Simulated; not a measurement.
Results of a calculation; reference values are marked as such.
Correlation energies from several functionals, in hartree. Species: Fr4+ [Hg] 6p3; P4+ [Ne] 3s1; Ga3+ [Ar] 3d10; Kr [Kr]; Cm68+ [Ar] 3d10. Code: a radial shooting solver on a logarithmic mesh with Libxc functionals. Model: non-relativistic Kohn-Sham, exchange-only LDA, spin-polarised, spherical densities, point nucleus. Every spin shell is full or empty, so the densities are truly spherical. Functionals are evaluated on that one density, not self-consistently.

| functional | Fr4+ | P4+ | Ga3+ | Kr | Cm68+ |
|---|---|---|---|---|---|
| PW92 | -8.8820 | -0.93557 | -2.6230 | -3.2661 | -3.8575 |
| PZ | -8.8891 | -0.93270 | -2.6188 | -3.2643 | -3.8749 |
| PBE | -5.2219 | -0.40635 | -1.3840 | -1.7604 | -1.6878 |
| PBEsol | -5.8424 | -0.48215 | -1.5816 | -2.0110 | -1.9483 |
| PW91 | -5.6080 | -0.45444 | -1.5047 | -1.9080 | -1.9563 |
| AM05 | -8.3859 | -0.84467 | -2.4205 | -3.0178 | -3.5924 |
| OP (B88) | -4.4843 | -0.45177 | -1.3558 | -1.6875 | -1.6041 |
| revTPSS | -5.2575 | -0.41699 | -1.4059 | -1.7913 | -1.7017 |
| SCAN | -5.2520 | -0.40524 | -1.3836 | -1.7586 | -1.6812 |
| r2SCAN | -5.2708 | -0.40910 | -1.3914 | -1.7728 | -1.6838 |
| B95 | -6.5344 | -0.49610 | -1.6690 | -2.1088 | -2.5527 |
| Tao-Mo | -5.1097 | -0.36870 | -1.3215 | -1.6817 | -1.6312 |

Cost: 5 timed runs behind this needed 0.15 to 0.43 s of wall time each (median 0.22 s), on one thread (processor not recorded).
